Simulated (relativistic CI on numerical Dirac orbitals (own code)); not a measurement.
## Electric-dipole lines of Ac53+

Computed by Dirac-Coulomb-Breit CI, orbitals from a KLI potential per configuration, QED by a radiative potential, unscaled Slater integrals (own radial code, finite nucleus).

Configurations in the expansion (outside the closed core [Ar] 3d10): 4s2 4p6, 4s2 4p5 4d, 4s2 4p5 4f, 4s 4p6 4d, 4s 4p6 4f, 4p6 4d 4f, 4s2 4p5 5s, 4s2 4p5 5p, 4s2 4p5 5d, 4s 4p6 5s, 4s2 4p5 5f, 4s 4p6 5p, 4s2 4p5 5g, 4s 4p6 5d, 4p6 4f 5s, 4s 4p6 5f, 4s2 4p5 6s, 4s2 4p5 6p, 4s 4p6 5g, 4s2 4p5 6d, 4s2 4p5 6f, 4p6 4d2, 4p5 4d3, 4p5 4d2 4f, 4p5 4d2 5s, 4p5 4d2 5p, 4p6 4f2, 4p5 4d 4f2, 4p5 4f3, 4p5 4f2 5s, 4p5 4f2 5p, 4p6 4d 5s, 4p5 4d 4f 5s, 4p5 4d 5s2, 4p5 4d 5s 5p. Double excitations out of closed p, d and f shells are left out; levels of such configurations are missing from the list, as are those of other unlisted configurations, and high levels can miss mixing partners. These lack a partner that the ground configuration has and come out too high: 4s2 4p5 5d, 4s2 4p5 5f, 4s2 4p5 5g, 4s2 4p5 6s, 4s2 4p5 6p.

```csv
λ vac (nm),Lower,Upper,A (s⁻¹),log gf,S velocity/length
0.85778,4s2 4p6 1S_0 [1],4s2 4p5 5d 1P°_1 [59],2.78e+13,-0.04,0.98
0.92048,4s2 4p5 4d 3F°_2 [10],4s2 4p5 5f 3G_3 [271],2.47e+13,0.34,0.96
0.92221,4s2 4p5 4d 3P°_1 [3],4s2 4p5 5f 3D_2 [97],1.39e+13,-0.05,0.95
0.92332,4s2 4p5 4d 3D°_2 [5],4s2 4p5 5f 3F_3 [102],1.94e+13,0.24,0.96
0.92412,4s2 4p5 4d 3F°_3 [4],4s2 4p5 5f 3G_4 [96],2.43e+13,0.45,0.97
0.95279,4s2 4p5 4d 3F°_4 [6],4s2 4p5 5f 3G_5 [108],2.70e+13,0.61,0.96
0.95352,4s2 4p5 4d 3P°_2 [13],4s2 4p5 5f 3D_3 [296],2.52e+13,0.38,0.96
0.95359,4s2 4p5 4d 1D°_2 [7],4s2 4p5 5f 1F_3 [112],2.26e+13,0.33,0.95
0.95480,4s2 4p5 4d 3F°_3 [15],4s2 4p5 5f 3G_4 [301],2.69e+13,0.52,0.96
0.95734,4s2 4p5 4d 3D°_3 [8],4s2 4p5 5f 3F_4 [114],2.37e+13,0.47,0.96
0.97778,4s2 4p5 4d 1P°_1 [9],4s2 4p5 5f 1D_2 [110],1.76e+13,0.10,0.99
1.0929,4s2 4p6 1S_0 [1],4s2 4p5 5s 1P°_1 [35],1.24e+13,-0.17,0.97
1.0985,4s2 4p5 4f 3D_1 [12],4s2 4p5 5g 3F°_2 [162],3.91e+13,0.55,0.96
1.1025,4s2 4p5 4f 3D_2 [14],4s2 4p5 5g 3F°_3 [165],3.58e+13,0.66,0.97
1.1043,4s2 4p5 4f 3G_4 [16],4s2 4p5 5g 3H°_5 [164],4.70e+13,0.98,1.01
1.1049,4s2 4p5 4f 3F_3 [17],4s2 4p5 5g 3G°_4 [168],3.97e+13,0.82,0.99
1.1147,4s2 4p5 4f 1F_3 [19],4s2 4p5 5g 1G°_4 [170],4.36e+13,0.86,0.98
1.1151,4s2 4p5 4f 3G_5 [18],4s2 4p5 5g 3H°_6 [166],4.83e+13,1.07,1.01
1.1179,4s2 4p5 4f 3F_4 [20],4s2 4p5 5g 3G°_5 [172],4.55e+13,0.97,0.99
1.1193,4s2 4p5 4f 1D_2 [21],4s2 4p5 5g 1F°_3 [173],4.18e+13,0.74,0.99
2.5419,4p6 4d2 1G_4 [42],4p5 4d3 1F°_3 [248],5.47e+12,0.57,0.90
2.5448,4s2 4p6 1S_0 [1],4s2 4p5 4d 1P°_1 [11],7.11e+12,0.32,0.80
2.5452,4p6 4d2 1G_4 [42],4p5 4d3 1G°_4 [246],8.10e+12,0.85,0.82
2.5714,4p6 4d2 3F_4 [48],4p5 4d3 3G°_5 [381],6.28e+12,0.84,0.86
2.5758,4p6 4d2 3F_4 [48],4p5 4d3 3F°_4 [376],6.58e+12,0.77,0.83
2.9438,4s2 4p5 4d 1D°_2 [7],4s 4p6 4d 1D_2 [25],2.03e+12,0.12,0.87
2.9841,4s2 4p5 4d 3F°_3 [4],4s 4p6 4d 3D_2 [23],3.34e+12,0.35,0.95
2.9883,4s2 4p5 4d 3P°_1 [3],4s 4p6 4d 3D_1 [22],2.42e+12,-0.01,0.85
2.9960,4s2 4p5 4f 3G_5 [18],4s 4p6 4f 3F°_4 [32],3.08e+12,0.57,0.90
2.9976,4s2 4p5 4d 3F°_4 [6],4s 4p6 4d 3D_3 [24],2.98e+12,0.45,0.98
2.9986,4s2 4p5 4d 3D°_2 [5],4s 4p6 4d 3D_2 [23],1.36e+12,-0.04,0.87
3.0006,4s2 4p5 4f 3G_4 [16],4s 4p6 4f 3F°_3 [31],3.08e+12,0.46,0.90
3.0758,4s2 4p5 4d 3D°_3 [8],4s 4p6 4d 3D_3 [24],1.37e+12,0.13,0.91
3.9250,4p6 4d2 1G_4 [42],4p6 4d 4f 1H°_5 [156],2.24e+12,0.76,0.96
4.0360,4s2 4p5 4d 3D°_2 [5],4s2 4p5 4f 3F_3 [17],7.00e+11,0.08,0.97
4.0392,4s2 4p5 4d 3F°_2 [10],4s2 4p5 4f 3G_3 [26],8.59e+11,0.17,1.00
4.0664,4s2 4p5 4d 3F°_3 [4],4s2 4p5 4f 3G_4 [16],8.49e+11,0.28,1.03
4.2337,4s2 4p6 1S_0 [1],4s2 4p5 4d 1P°_1 [9],1.90e+12,0.19,0.70
4.2625,4p6 4d2 3F_4 [48],4p5 4d3 3F°_4 [171],2.02e+12,0.69,0.80
4.5715,4s2 4p5 4d 3P°_2 [13],4s2 4p5 4f 3D_3 [28],7.50e+11,0.22,0.84
4.5895,4s2 4p5 4d 1D°_2 [7],4s2 4p5 4f 1F_3 [19],5.10e+11,0.05,0.90
4.5922,4s2 4p5 4d 3F°_4 [6],4s2 4p5 4f 3G_5 [18],6.34e+11,0.34,1.04
4.6161,4s2 4p5 4d 3D°_3 [8],4s2 4p5 4f 3F_4 [20],5.82e+11,0.22,0.96
4.6220,4s2 4p5 4d 3F°_3 [15],4s2 4p5 4f 3G_4 [29],6.28e+11,0.26,0.98
5.6817,4s2 4p5 5p 3D_2 [37],4s2 4p5 5d 3F°_3 [55],1.01e+12,0.53,1.03
```

Terms are leading LS components. Brackets give the number of a level in order of energy, since labels repeat. The list gives strong lines, with weight on those to low levels, among the lowest 400 of 2891 levels, so that lines to higher ones, which can be the strongest, are missing. Levels whose partners in the same complex of configurations lie outside the list can be far off, and so can their lines. Rates are taken at the computed energies, electric ones in the length gauge. A velocity-to-length ratio far from 1 marks an uncertain rate.

At this charge energies of transitions that change n are usually good to better than 1 %, and those within a shell (Δn = 0) to a few per cent.

LS names give the leading component of a level, which can be under half, so a name can repeat, a term be missing and a line seem to break the LS rules.

Run time: the calculation behind this needed 4.5 s (wall time) on one thread of Intel Xeon Platinum 8488C (Sapphire Rapids). The host was shared with other jobs.
